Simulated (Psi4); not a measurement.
The Psi4 input:
```
memory 2 GB

molecule {
0 2
C     0.00052334    0.46021569    0.46078947
F    -0.00116407   -0.45465534   -0.50735425
H    -0.95081668    0.65452567    0.91257266
H     0.95815328    0.67607827    0.88887881
}

set {
  basis def2-svp
  reference uhf
}

energy('scf')
print_variables()
```

Question: What does this run give for the dipole moment, <S^2>, nuclear repulsion energy, total energy, number of basis functions?

Answer: 
* **dipole moment**: 1.75 D
* **<S^2>**: 0.761
* **nuclear repulsion energy**: 32.3360 Eh
* **total energy**: -138.295644 Ha
* **number of basis functions**: 38

These values belong to the state on which the SCF converged, which isn't shown to be the lowest.
